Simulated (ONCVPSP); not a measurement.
**Configuration tests for Ra (Z = 88) (ONCV)**

```json
{
 "Element": "Ra",
 "Generator": "ONCVPSP 4.0.1",
 "Type": "optimised norm-conserving Vanderbilt (ONCV)",
 "Functional": "PBEsol",
 "Relativity": "scalar-relativistic",
 "Frozen core": "[Xe] 4f14 5d10",
 "Valence charge": "10",
 "Reference configuration": "6s2 6p6 7s2",
 "Partial waves": "6s+7s: rc 2.55 bohr, ncon 3, nbas 7, qcut 3.6 1/bohr, 2 projectors; 6p: rc 3.50 bohr, ncon 5, nbas 8, qcut 4.6 1/bohr, 3 projectors, debl 2.1 Ha; d scattering state at 0.2 Ha: rc 2.55 bohr, ncon 4, nbas 8, qcut 3.8 1/bohr, local",
 "Local potential": "the d channel",
 "Core correction": "Teter function, fcfact 5.5, rcfact 1.3"
}
```

In the d channel the program set the typed energies aside and used 0.050 Ha.

Energies are relative to the spin-unpolarised reference configuration 6s2 6p6 7s2; without spin polarisation the order of configurations can differ from experiment.

```tsv
valence configuration	charge	ΔE all-electron (eV)	error AE − PS (meV)
6s2 6p6 7s1	+1	5.472	-1.3
6s2 6p6 7s0	+2	15.547	-6.3
6s2 6p6 7s1.5	+0.5	2.184	-0.4
6s2 6p6 6d1 7s0	+1	7.088	-16
```

Cost: the ONCVPSP run behind this took 6.9 s (wall time) on one thread (processor not recorded).
